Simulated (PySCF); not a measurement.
# XPS shifts beside NMR shieldings

2,3,3,3-tetrafluoropropene, C₃H₂F₄.
Cartesian coordinates in Å at the PBE0-D3(BJ)/def2-SVP level; atoms count from 1:
```
atom  x, y, z in Å
C1     1.1651    0.0561   -0.8394
C2     0.2780    0.4736    0.0512
F3     0.3445    1.6557    0.6487
C4    -0.9239   -0.3059    0.5182
F5    -2.0480    0.3563    0.2473
F6    -0.8786   -0.4990    1.8351
F7    -0.9853   -1.4935   -0.0780
H8     2.0055    0.6928   -1.1193
H9     1.0549   -0.9267   -1.2953
```

Binding energies: PySCF 2.14.0, delta-SCF UKS SCAN, pcX-2 on the ionised atom, pcseg-1 elsewhere, spin-free X2C. Shieldings: GIAO PBE0/pcSseg-1, non-relativistic, same geometry.

| atom | C 1s (eV) |
| --- | --- |
| C1 | 291.52 |
| C2 | 294.16 |
| C4 | 298.92 |

Q: What are the absolute isotropic shieldings of these atoms?

A: 
| atom | environment | C 1s (eV) | isotropic shielding (ppm) |
| --- | --- | --- | --- |
| C1 | terminal =CH2 carbon | 291.52 | 82.4 |
| C2 | vinylic C–F carbon | 294.16 | 21.5 |
| C4 | CF3 carbon | 298.92 | 61.2 |

Q: Among the listed atoms, is the one with the highest binding energy also the least shielded?

A: No. The highest binding energy is at C4 (298.92 eV, shielding 61.2 ppm), the lowest shielding at C2 (21.5 ppm, 294.16 eV).

By binding energy: C1 < C2 < C4. By shielding: C2 < C4 < C1.

Isolated species at its PBE0-D3(BJ)/def2-SVP geometry, gas phase.

Cost: of two timed runs behind this (inputs of 9 atoms), the shorter took 10 s of wall time and the longer 35 s, on one thread (processor not recorded). Of these: PBE0/pcSseg-1 NMR shielding, 10 s.
